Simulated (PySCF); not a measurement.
## Telling isomers of C₇H₁₅NSi apart by NMR

- shieldings: GIAO PBE0/pcSseg-1
- structure optimised with GFN2-xTB
- program: PySCF 2.14.0 with density-fitted response routines
- single conformer, averaged over atoms made equivalent by symmetry, fast rotation or ring inversion, no relativistic terms, in vacuum

Chemical shifts δ = σref − σ; TMS for $^{1}$H, $^{13}$C, all at this level. Where no couplings were computed, multiplicities follow the n + 1 count of equivalent neighbours, and m marks all less simple cases (inequivalent or close neighbours, rings, F or P nearby). Shifts are as computed. Against solution values, carbons near 30 ppm lie about +3 ppm off and those near 130 ppm about +5 ppm. Of 1211 compounds with measured shifts, 218 miss one by over three times the rms of a fit or turn the order of signals round; such compounds aren't used in these exercises. OH and NH positions are gas-phase values without hydrogen bonding to other molecules.

(1) Tabulate the signals of `C=C(C)[Si@H](/C=C\C)NC`, `C#C[C@@](C)([SiH2]C)N(C)C`, `[SiH3]N[C@H]1[C@H]2CC[C@@H]1CC2` and their relative energies.

(2) What is the quickest way to tell C#C[C@@](C)([SiH2]C)N(C)C from [SiH3]N[C@H]1[C@H]2CC[C@@H]1CC2?

(3) What is the quickest way to tell C=C(C)[Si@H](/C=C\C)NC from [SiH3]N[C@H]1[C@H]2CC[C@@H]1CC2?

(4) What is the quickest way to tell C=C(C)[Si@H](/C=C\C)NC from C#C[C@@](C)([SiH2]C)N(C)C?

## Answers

(1) 
```json
{"SMILES": "C=C(C)[Si@H](/C=C\\C)NC", "carbon types": "1×C 2×CH 1×CH2 3×CH3", "δC": "159.0, 155.4, 134.2, 128.6, 30.9, 26.3, 23.1", "δH": "7.08 (m, 1H), 5.97 (br s, 1H), 5.71 (br s, 1H), 5.58 (m, 1H), 5.15 (d, 1H), 2.78 (s, 3H), 2.40 (d, 3H), 2.09 (s, 3H), -0.21 (br s, 1H)", "E rel. (kcal/mol)": "18.6"}
{"SMILES": "C#C[C@@](C)([SiH2]C)N(C)C", "carbon types": "2×C 1×CH 4×CH3", "δC": "87.5, 81.8, 45.6, 42.4, 26.9, -10.2", "δH": "4.50 (m, 1H), 4.06 (m, 1H), 2.34 (s, 6H), 1.96 (s, 1H), 1.49 (s, 3H), 0.21 (m, 3H)", "E rel. (kcal/mol)": "63.2"}
{"SMILES": "[SiH3]N[C@H]1[C@H]2CC[C@@H]1CC2", "carbon types": "3×CH 4×CH2", "δC": "66.6, 43.2, 30.9, 28.8", "δH": "4.65 (s, 3H), 2.78 (m, 1H), 1.76 (m, 2H), 1.73 (m, 2H), 1.72 (m, 2H), 1.26 (m, 2H), 1.12 (m, 2H), -0.22 (br s, 1H)", "E rel. (kcal/mol)": "0.0"}
```

Energies are electronic energies at PBE0/pcSseg-1 on these geometries, without zero-point or thermal terms, each for the one conformer computed, which needn't be the lowest.

(2) Count the carbon signals: 6 against 4. The first has an alkyne carbon (C) at 87.5 ppm, the second an sp3 CH2 in a ring at 30.9 ppm. Their most deshielded carbons lie at 87.5 and 66.6 ppm.

(3) Count the carbon signals: 7 against 4. The first has an alkene CH at 159.0 ppm, the second an sp3 CH bonded to N at 66.6 ppm. In the proton spectra the most deshielded non-exchanging signals are 7.08 (m, 1H) and 4.65 (s, 3H).

(4) Count the carbon signals: 7 against 6. The first has an alkene CH at 159.0 ppm, the second an alkyne carbon (C) at 87.5 ppm. In the proton spectra the most deshielded non-exchanging signals are 7.08 (m, 1H) and 4.50 (m, 1H).

Run times: 3 timed runs behind this (PBE0/pcSseg-1 NMR shielding; inputs of 24 atoms) took 96 s to 3.7 min of wall time each, on one thread of Arm Neoverse N1 or Intel Xeon at 2.5 GHz. The hosts were shared, so the times are rough.
